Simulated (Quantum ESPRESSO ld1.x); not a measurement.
ld1.x (Quantum ESPRESSO 7.5) input

```
 &input
    atom='No',
    iswitch=1,
    rel=1,
    dft='PZ',
    config='[Kr] 4d10 4f4',
    prefix='ld1',
    max_out_wfc=37,
    file_charge='ld1.rho',
 /
```

Command: `OMP_NUM_THREADS=1 ld1.x < ld1.in > ld1.out`

Output (excerpt):

```
     Program LD1 v.7.5 starts

     --------------------------- All-electron run ----------------------------

     scalar relativistic calculation

     atomic number is102.00
     dft =PZ   lsd =0 sic =0 latt =0  beta=0.20 tr2=1.0E-14
     Exchange-correlation= PZ
                           (   1   1   0   0   0   0   0)
     mesh =2155 r(mesh) = 100.18587 a.u. xmin = -8.00 dx = 0.00800
     1 Ry =  13.60569312 eV, c = 137.03599908

     n l     nl                  e(Ry)          e(Ha)          e(eV)
     1 0     1S 1( 2.00)    -11237.1385     -5618.5693   -152889.0581
     2 0     2S 1( 2.00)     -2337.9668     -1168.9834    -31809.6592
     2 1     2P 1( 6.00)     -1893.5960      -946.7980    -25763.6867
     3 0     3S 1( 2.00)      -742.5223      -371.2612    -10102.5312
     3 1     3P 1( 6.00)      -621.5874      -310.7937     -8457.1281
     4 0     4S 1( 2.00)      -317.6429      -158.8215     -4321.7522
     4 1     4P 1( 6.00)      -275.6013      -137.8006     -3749.7464
     3 2     3D 1(10.00)      -535.4459      -267.7230     -7285.1129
     4 2     4D 1(10.00)      -241.8196      -120.9098     -3290.1238
     4 3     4F 1( 4.00)      -211.5628      -105.7814     -2878.4582

     final scf error:  7.3E-16 reached in  26 iterations

     Etot =  -69444.967716 Ry,  -34722.483858 Ha, -944846.919676 eV

     Ekin =   87251.108255 Ry,   43625.554128 Ha, 1187111.803562 eV
     Encl = -170906.460443 Ry,  -85453.230221 Ha,-2325300.853523 eV
     Eh   =   15105.964991 Ry,    7552.982496 Ha,  205527.123998 eV
     Exc  =    -895.580519 Ry,    -447.790260 Ha,  -12184.993713 eV
```

Run on one thread of a shared host, so times are rough (Intel(R) Xeon(R) Processor @ 2.60GHz): 0.52 s of CPU time, 1.4 s wall, 26 iterations on 2155 mesh points.
